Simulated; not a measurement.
Reactions of CH$_{6}$BNSi, SMILES `[SiH3]N1BC1`.

Program: an electronic-structure code. Geometries: PBE0-D4/def2-TZVP. ΔE: electronic, gas phase. CBS: MP2 limit from def2 TZ/QZ plus the TZ coupled-cluster correction, frozen cores. This one scheme is used for every species, atoms too. Functionals use def2-TZVPP. No spin–orbit coupling; open shells (•) take unrestricted orbitals. Spin–orbit coupling would lower the free atoms: a little for B, C, Si. Elements past krypton have def2 core potentials. For Br, In outer-core shells are correlated without core-valence functions, so the limit isn't a true one: a few kJ/mol of doubt a bond, and 10 to 20 or more in all where bonds break to atoms. Scalar relativity is left out up to krypton. One conformer a species, not always the lowest.

| reaction | CCSD(T)/CBS(def2) (kJ/mol) |
| --- | --- |
| `[SiH3]N1BC1` → `B1CN1` + `[SiH2]` | 307 |
| `[SiH3]N1BC1` + `CCCO` → `CCCO[SiH3]` + `B1CN1` | -17 |
| `[SiH3]N1BC1` + `[CH3][In]([NH2])[OH]` → `[CH3][In]([NH2])[O][SiH3]` + `B1CN1` | ? |
| `[SiH3]N1BC1` + `O[Si]O` → `O[Si]O[SiH3]` + `B1CN1` | ? |
| `[SiH3]N1BC1` → B• + C• + 6 H• + N• + Si• | 3553 |
| `[SiH3]N1BC1` + `N[SiH](F)Br` → `F[SiH](Br)N[SiH3]` + `B1CN1` | 17 |
| `[SiH3]N1BC1` + `C=C[Si](O)(O)O` → `C=C[Si](O)(O)O[SiH3]` + `B1CN1` | -32 |
| `[SiH3]N1BC1` + `C[O][Al]([OH])[OH]` → `C[O][Al]([OH])[O][SiH3]` + `B1CN1` | -37 |

Q: Fill in the missing values. (An estimate is asked.)

A: The calculation gave: `[SiH3]N1BC1` + `[CH3][In]([NH2])[OH]` → `[CH3][In]([NH2])[O][SiH3]` + `B1CN1`: -41.2 kJ/mol; `[SiH3]N1BC1` + `O[Si]O` → `O[Si]O[SiH3]` + `B1CN1`: -25.4 kJ/mol.

Largest T1 diagnostic: 0.015, for `O[Si]O`.

Wall-clock times of runs on species here (3 to 15 atoms): PBE0-D4/def2-TZVPP single point (15 runs), 0.25 to 5 s each on 2 to 4 threads, plus one NVIDIA H100 GPU for 3 of the runs; PBE0-D4/def2-TZVP vibrational analysis (12 runs), 0.9 s to 3.7 min each on 2 to 4 threads, plus one NVIDIA H100 GPU for 2 of the runs. They ran on various AMD EPYC, Arm Neoverse and Intel Xeon processors (where recorded). Some hosts and some GPUs were shared, so the times are rough. The program was a development build.
